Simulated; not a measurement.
The first iterations of a band of Cl3FH2OZr (8 atoms, charge 0, multiplicity 1).

Method: RKS BLYP-D4/def2-SVP.

```
movable images  : 9
climbing image  : yes
spring          : 5.0 eV/Å²
optimiser       : quadratic models (default)
start path      : through a guess of the saddle point
force threshold : 0.05 eV/Å
iteration limit : 60
end points      : relaxed
```

Initial state:

```xyz
8
Properties=species:S:1:pos:R:3
Zr 0.102 -0.041 0.089
Cl -0.019 0.442 2.440
Cl 2.177 0.441 -0.939
F -0.963 1.422 -0.515
Cl -1.175 -1.797 -0.941
O 1.105 -1.991 1.039
H 0.686 -2.829 0.753
H 1.116 -1.990 2.019
```

Final state:

```xyz
8
Properties=species:S:1:pos:R:3
Zr 0.116 -0.490 -0.235
Cl 1.066 0.384 2.641
Cl 2.117 0.542 -0.984
F -1.292 0.711 0.255
Cl -0.720 -1.596 -2.151
O 0.404 -2.001 1.006
H 0.416 -2.974 0.985
H 0.922 -0.918 2.428
```

| iteration | highest image above the first end (eV) | largest band force component (eV/Å) |
| --- | --- | --- |
| 1 | 2.781 | 3.673 |
| 2 | 1.287 | 2.583 |
| 3 | 0.912 | 4.949 |
| 4 | 0.869 | 1.173 |

Task: Does the band converge within its limit, and where does its top end?

Result: The forces met the threshold. It ended after 14 iterations with the highest image 0.809 eV above the first end. A vibrational analysis at the climbing image gives one clearly imaginary mode, 316i cm⁻¹: a first-order saddle point. The orbitals stay closed-shell, which can raise the energy where a bond breaks towards radicals; this wasn't checked here.

Run time: 4.2 min on 4 threads of Arm Neoverse V1, with other jobs on the host, peak memory 0.21 GiB.
